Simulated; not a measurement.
All-electron atom: Hs4+ in [Rn] 5f14 6d4 (the NIST ground configuration).

Method: non-relativistic Kohn-Sham, LDA (Slater exchange, Perdew-Wang correlation), spin-polarised, spherical densities, point nucleus; open shells are filled with parallel spins first (spin-orbit coupling, left out, can overturn this in heavy ions); relativity is left out, which matters for an element this heavy; computed with a radial shooting solver on a logarithmic mesh with Libxc functionals.

Energy parts (eV):
part                       energy
total                 -1021619.15
kinetic                1021385.20
electron-nucleus      -2418960.05
Hartree                 391003.58
exchange-correlation    -15047.88

Orbitals (lengths in bohr, moments of r in powers of bohr; <r^-3> diverges for s and p1/2; r(90%) holds 90 % of the orbital's charge):
| orbital | occ. | eigenvalue (eV) | r(90%) | <r> | <r^-3> |
|---|---|---|---|---|---|
| 1s up | 1 | -140121.9 | 0.0249 | 0.01399 | - |
| 1s down | 1 | -140121.9 | 0.0249 | 0.01399 | - |
| 2s up | 1 | -25146.25 | 0.0890 | 0.05821 | - |
| 2s down | 1 | -25146.08 | 0.0890 | 0.05821 | - |
| 2p up | 3 | -24465.30 | 0.0789 | 0.04898 | 46400 |
| 2p down | 3 | -24465.17 | 0.0789 | 0.04898 | 46400 |
| 3s up | 1 | -6715.497 | 0.208 | 0.1432 | - |
| 3s down | 1 | -6715.417 | 0.208 | 0.1432 | - |
| 3p up | 3 | -6369.085 | 0.201 | 0.1352 | 10870 |
| 3p down | 3 | -6369.010 | 0.201 | 0.1352 | 10870 |
| 3d up | 5 | -5719.438 | 0.179 | 0.1164 | 2013 |
| 3d down | 5 | -5719.332 | 0.179 | 0.1164 | 2013 |
| 4s up | 1 | -1877.624 | 0.421 | 0.2973 | - |
| 4s down | 1 | -1877.505 | 0.421 | 0.2973 | - |
| 4p up | 3 | -1708.498 | 0.422 | 0.2943 | 3031 |
| 4p down | 3 | -1708.374 | 0.422 | 0.2943 | 3031 |
| 4d up | 5 | -1390.135 | 0.419 | 0.2858 | 527.0 |
| 4d down | 5 | -1389.995 | 0.419 | 0.2858 | 527.0 |
| 4f up | 7 | -941.8272 | 0.402 | 0.2647 | 147.6 |
| 4f down | 7 | -941.6961 | 0.402 | 0.2647 | 147.6 |
| 5s up | 1 | -469.7835 | 0.824 | 0.5868 | - |
| 5s down | 1 | -469.5306 | 0.824 | 0.5868 | - |
| 5p up | 3 | -397.3175 | 0.852 | 0.6026 | 831.1 |
| 5p down | 3 | -397.0574 | 0.852 | 0.6025 | 831.1 |
| 5d up | 5 | -266.2659 | 0.925 | 0.6420 | 127.3 |
| 5d down | 5 | -265.9660 | 0.924 | 0.6416 | 127.4 |
| 5f up | 7 | -102.0429 | 1.16 | 0.7623 | 25.12 |
| 5f down | 7 | -101.5089 | 1.15 | 0.7590 | 25.28 |
| 6s up | 1 | -105.4052 | 1.77 | 1.258 | - |
| 6s down | 1 | -103.4210 | 1.76 | 1.251 | - |
| 6p up | 3 | -82.6343 | 1.95 | 1.369 | 149.7 |
| 6p down | 3 | -80.4198 | 1.94 | 1.362 | 152.9 |
| 6d up | 4 | -47.3443 | 2.50 | 1.718 | 15.48 |
| 6d down | 0 | -44.8401 | 2.52 | 1.723 | 15.62 |

The highest occupied level is 6d up at -47.344 eV. The electron density at the nucleus is 9.131e+05 e/bohr^3. Virial ratio -V/T = 2.00023. Summed over all electrons, <r^2> = 49.81 bohr^2, which gives a Langevin (diamagnetic) susceptibility term of -39.4 x 10^-6 cm^3/mol. The density falls to 0.001 e/bohr^3 at r = 3.36 bohr. For comparison, the ionisation energy in NIST's Atomic Spectra Database is 51.2 eV (semi-empirical). In exact Kohn-Sham theory the highest level is minus the ionisation energy, but local and semilocal functionals leave it too shallow, through self-interaction and a potential that decays too fast; potentials with the right tail come closer.

Timing: the calculation behind this took 0.26 s of wall time on one thread (processor not recorded).
